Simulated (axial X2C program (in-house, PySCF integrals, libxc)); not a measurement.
# Ω levels of ClMdCl from open-shell CI on f13 s0

Calculated with an axial X2C code built on PySCF integrals: two-component X2C with atomic mean-field Coulomb and Gaunt terms, basis Cl dyall-av3z, Md dyall-v3z (cores contracted in-house). Orbitals come from Hartree–Fock averaged over the configuration Md f13 s0; CI then distributes these electrons over the f, s shells of Md.

Cl–Md–Cl held linear, both bonds 2.627 Å (near the minimum of the configuration average).

Active spinors (ω > 0):

```
shell    ω  ε (eV)                     character
    f  5/2  -14.57                     100% Md f
    f  3/2  -14.36                     100% Md f
    f  1/2  -14.18                      99% Md f
    f  7/2  -12.30                     100% Md f
    f  5/2  -12.12                     100% Md f
    f  3/2  -11.97                     100% Md f
    f  1/2  -11.84                      99% Md f
    s  1/2   -0.65  61% Md s, 22% Md d, 10% Cl s
```

Lowest levels of this model:

```csv
Ω,energy (cm⁻¹),g∥,configuration
1/2,0,1.19,100% f13
3/2,878,3.50,100% f13
5/2,2154,5.77,100% f13
7/2,3832,8.00,100% f13
1/2,16096,0.81,100% f13
3/2,17365,2.50,100% f13
```

g∥ is the magnitude of 2⟨Lz + ge Sz⟩ for the +Ω component.

From Ω and g∥ of the lowest level, whose 2⟨Lz + ge Sz⟩ is positive, find ⟨Sz⟩ and ⟨Lz⟩ (ge = 2.0023).

Ω = ⟨Lz⟩ + ⟨Sz⟩ = 1/2 and ⟨Lz⟩ + ge⟨Sz⟩ = 0.595, so ⟨Sz⟩ = 0.09 and ⟨Lz⟩ = 0.41.

Occupations of the active spinors in the lowest level by ω, shell by shell in order of energy: -7/2: 1.00; -5/2: 1.00 1.00; -3/2: 1.00 1.00; -1/2: 1.00 0.00 0.00; 1/2: 1.00 1.00 0.00; 3/2: 1.00 1.00; 5/2: 1.00 1.00; 7/2: 1.00. The leading determinant has weight 1.00 among 67.

This point took 7.9 s on 1 thread of Arm Neoverse V1, on a shared host.

There is no dynamic correlation: spin–orbit spacings and, for f shells, spacings inside one term are the most reliable numbers, splittings between terms come out too wide, and energies between configurations are not reliable, so the lowest level need not be the ground state of the molecule. At most 4 roots were kept for each Ω > 0 (twice that for Ω = 0) within 2.2 eV of the lowest, so higher up levels can be missing between those listed; levels with Ω > 0 are doubly degenerate and listed once, Ω = 0 levels singly. States that fill the shells left empty in the average are placed too high. The molecule was held linear; bending was not examined.
